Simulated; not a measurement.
All-electron atom: Cd in [Kr] 4d10 5s2 (the NIST ground configuration).

Calculated with a radial shooting solver on a logarithmic mesh with Libxc functionals: scalar-relativistic Kohn-Sham, BLYP, spin-polarised, spherical densities, finite nucleus; Fermi nuclear charge, rms radius 4.6087 fm.

Energy parts (eV):
| part | energy |
|---|---|
| total | -152251.127 |
| kinetic | 158428.609 |
| electron-nucleus | -368094.758 |
| Hartree | 61629.699 |
| exchange-correlation | -4214.677 |

Orbitals (lengths in bohr, moments of r in powers of bohr; <r^-3> diverges for s and p1/2; r(90%) holds 90 % of the orbital's charge):
orbital  occ.  eigenvalue (eV)  <r^-3>  r(90%)
1s          2        -26528.62       -  0.0546
2s          2        -3938.473       -   0.203
2p          6        -3534.418    4069   0.187
3s          2        -733.6865       -   0.528
3p          6        -601.1534   736.0   0.537
3d         10        -393.5948   100.8   0.529
4s          2        -105.7376       -    1.28
4p          6         -66.7799   125.5    1.42
4d         10         -11.5668   10.26    2.07
5s          2          -5.6500       -    4.42
5p          0          -1.1890   3.636    7.43

The highest occupied level is 5s at -5.650 eV. For comparison, the ionisation energy in NIST's Atomic Spectra Database is 8.994 eV (measured). In exact Kohn-Sham theory the highest level is minus the ionisation energy, but local and semilocal functionals leave it too shallow, through self-interaction and a potential that decays too fast; potentials with the right tail come closer. The electron density at the nucleus is 1.638e+05 e/bohr^3 (large components only).

Time and hardware: the run behind this took 0.25 s of wall time on one thread (processor not recorded).
